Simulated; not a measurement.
A set of 12 reactions (substitution), with CCSD(T)/CBS values in kJ/mol:

| reaction | ΔE |
| --- | --- |
| `CBCCO` + `PS` → `OCSP` + `CBC` | -1.8 |
| `N#CC=O` + NH₃ → `N#CN` + `C=O` | 24.2 |
| `CCCC#N` + H–F → `N#CCF` + `CC` | 83.2 |
| `CCC(CC)C(C)C` + `OC1N[SiH2]1` → `CN1[SiH2]C1O` + `CCC(C)C(C)C` | 15.7 |
| `CCC(C)CO` + `C[NH][InH2]` → `CC[N](C)[InH2]` + `CCCO` | 22.3 |
| `C[CH](C)[Al]([CH3])[Br]` + `[OH][Ge][Cl]` → `CC(C)[O][Ge][Cl]` + `[CH3][AlH][Br]` | 54.7 |
| `BCBCl` + `N[SiH3]` → `[SiH3]NCBCl` + BH₃ | 115.8 |
| `C=CC(=O)O` + `O[SiH2][SiH3]` → `O=C(O)O[SiH2][SiH3]` + `C=C` | -3.7 |
| `COB(C)O` + `[OH][GaH][SeH]` → `C[O][GaH][SeH]` + `CB(O)O` | 16.6 |
| `BCC(B)O` + HI → `BCI` + `BCO` | -27.3 |
| `CC1(C)CCCCC1` + `[SiH3]SCS` → `CSCS[SiH3]` + `CC1CCCCC1` | 1.8 |
| `CN[SiH2]N` + `CC(N)N` → `CNC(C)N` + `N[SiH2]N` | -12.3 |

Isolated molecules relaxed with PBE0-D4/def2-TZVP; ΔE leaves out vibrations. CCSD(T)/CBS is the MP2 limit (def2-TZVPP, def2-QZVPP) plus CCSD(T) − MP2 in def2-TZVPP, frozen cores. This one scheme is used for every species. Functionals use def2-TZVPP. B3LYP here is the variant with VWN-RPA as its local correlation; programs differ in this. Elements past krypton have def2 core potentials. For Br, Ga, Ge, I, In, Se outer-core shells are correlated without core-valence functions, which leaves a few kJ/mol of doubt a bond. Scalar relativity is left out up to krypton. Each species was taken in one conformer, which may not be the lowest. Close contacts that the SMILES don't draw, and that count in the energies: I···B 2.50 Å in `BCI`; O···B 1.68 Å in `BCO`.

Give the mean, mean absolute and largest difference (level minus CCSD(T)/CBS, kJ/mol) for: PBE-D4, r2SCAN-D4, PBE0-D4, B3LYP-D4, ωB97X-V, PBE0, B3LYP, HF/def2-TZVPP, MP2/def2-TZVPP, SCS-MP2/def2-TZVPP, CCSD/def2-TZVPP, HF/def2-QZVPP, MP2/def2-QZVPP, MP2/CBS(def2). (Estimate.)

Computed: 
| level | mean | mean absolute | largest |
| --- | --- | --- | --- |
| PBE-D4 | -5.1 | 6.0 | -15.1 |
| r2SCAN-D4 | -3.3 | 4.5 | -15.2 |
| PBE0-D4 | -3.1 | 4.1 | -12.9 |
| B3LYP-D4 | -4.6 | 6.6 | -18.4 |
| ωB97X-V | -2.7 | 5.8 | -15.3 |
| PBE0 | -3.1 | 5.2 | -13.5 |
| B3LYP | -4.5 | 7.1 | -26.3 |
| HF/def2-TZVPP | -2.8 | 13.8 | 49.0 |
| MP2/def2-TZVPP | 0.5 | 2.3 | -8.0 |
| SCS-MP2/def2-TZVPP | -0.9 | 1.9 | -5.8 |
| CCSD/def2-TZVPP | 0.1 | 4.0 | 12.2 |
| HF/def2-QZVPP | -2.7 | 13.6 | 49.1 |
| MP2/def2-QZVPP | 0.9 | 3.1 | -9.3 |
| MP2/CBS(def2) | 1.1 | 3.7 | 10.8 |

The largest T1 diagnostic in the set is 0.016, for `C[NH][InH2]` (customary mark 0.02).

CCSD(T)/CBS is a level of theory with its own doubt, and the functionals carry their triple-zeta basis error, so these figures describe this set and don't rank the functionals.

Wall-clock times of runs on species here (2 to 26 atoms): PBE-D4/def2-TZVPP single point (48 runs), 0.2 to 18 s each on 2 to 8 threads, plus one NVIDIA H100 GPU for 8 of the runs; r2SCAN-D4/def2-TZVPP single point (48 runs), 0.5 to 15 s each on 2 to 8 threads, plus one NVIDIA H100 GPU for 8 of the runs; PBE0-D4/def2-TZVP relaxation (48 runs), 0.76 to 86 s each on 2 to 8 threads, plus one NVIDIA H100 GPU for 8 of the runs; PBE0-D4/def2-TZVP vibrational analysis (38 runs), 1.2 s to 4.5 min each on 2 to 8 threads, plus one NVIDIA H100 GPU for one of the runs. They ran on various AMD EPYC, Arm Neoverse and Intel Xeon processors (where recorded). Some hosts and some GPUs were shared, and the program was a development build.
